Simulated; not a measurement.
Two isomers of C3H9BO: A = `CBOCC`, B = `BCCOC`.

Gas-phase electronic energies from the program, PBE0-D4/def2-TZVP geometries. CBS: MP2 limit from def2 TZ/QZ plus the TZ coupled-cluster correction, frozen cores. Functionals use def2-TZVPP. B3LYP here is the variant with VWN-RPA as its local correlation; programs differ in this. One conformer a species, not always the lowest.

A:

Z-matrix (Å, degrees):
```
C
B 1 1.561
H 1 1.091 2 113.4
H 1 1.096 2 110.2 3 -122.1
H 1 1.096 2 110.2 3 122.1
O 2 1.347 1 119.7 3 -0.2
H 2 1.208 1 121.9 3 179.8
C 6 1.418 2 122.3 1 179.2
C 8 1.509 6 110.3 2 -113.6
H 8 1.096 6 109.7 2 8.9
H 8 1.094 6 107.2 2 126.1
H 9 1.092 8 110.6 6 -56.8
H 9 1.092 8 110.8 6 63.4
H 9 1.093 8 110.2 6 -176.7
```

B:

```xyz
14

B     1.929   -1.291   -0.998
C     1.267   -0.032   -0.383
C    -0.187   -0.138    0.004
O    -0.618    1.083    0.550
C    -1.964    1.052    0.930
H     1.329   -2.318   -1.151
H     3.079   -1.250   -1.331
H     1.868    0.265    0.490
H     1.413    0.807   -1.080
H    -0.799   -0.393   -0.876
H    -0.330   -0.949    0.735
H    -2.622    0.847    0.073
H    -2.151    0.287    1.697
H    -2.216    2.031    1.340
```

(1) Which isomer does CCSD(T)/CBS put lower? Give the gap. (Best estimate.)

(2) Give E(B) − E(A) in kcal/mol with CCSD(T)/def2-SVP, CCSD(T)/def2-TZVPP, r2SCAN-D4, HF/def2-TZVPP, B3LYP, PBE0-D4, PBE-D4. (An estimate is asked.)

(3) Does the order hold for the free energy at 298.15 K (harmonic terms from PBE0-D4)? (Estimate.)

Largest T1 diagnostic: 0.012.

Answers

(1) The calculation gave: A, by 57.7 kcal/mol.

(2) The program gave: CCSD(T)/def2-SVP 59.6, CCSD(T)/def2-TZVPP 57.5, r2SCAN-D4 58.1, HF/def2-TZVPP 55.6, B3LYP 57.6, PBE0-D4 57.1, PBE-D4 57.1. None reverses the order clearly.

(3) Computed: Yes: G(B) − G(A) = +55.4 kcal/mol, for one conformer each. Modes under 60 cm⁻¹, often nearly free rotors, make the harmonic entropy too high.

In def2-TZVPP, CCSD(T) changes the Hartree–Fock value by +2.0 kcal/mol (the triples alone add +0.3 kcal/mol) and MP2 changes it by +3.0 kcal/mol. Leaving LDA and LC-ωPBE aside and taking each functional with its dispersion term where it has one, the values, not all of them listed here, spread over 2.4 kcal/mol, from ωB97X-V to B97M-V. LDA lies +1.4 kcal/mol from PBE without D4.

Wall-clock times of runs on species here (14 atoms): LC-wPBE/def2-TZVPP single point, 2.3 s; PBE0-D4/def2-TZVPP single point (2 runs), 2.3 to 4.7 s each; CCSD(T)/def2-SVP single point (2 runs), 4.8 to 13 s each; wB97X-V/def2-TZVPP single point (2 runs), 6.5 to 13 s each; PBE0-D4/def2-TZVP relaxation (2 runs), 18 to 38 s each; CCSD(T)/def2-TZVPP single point (2 runs), 2 to 6.3 min each. They ran on 4 threads of Intel Xeon at 2.6 GHz (where recorded). Some hosts were shared with other jobs. The program was a development build.
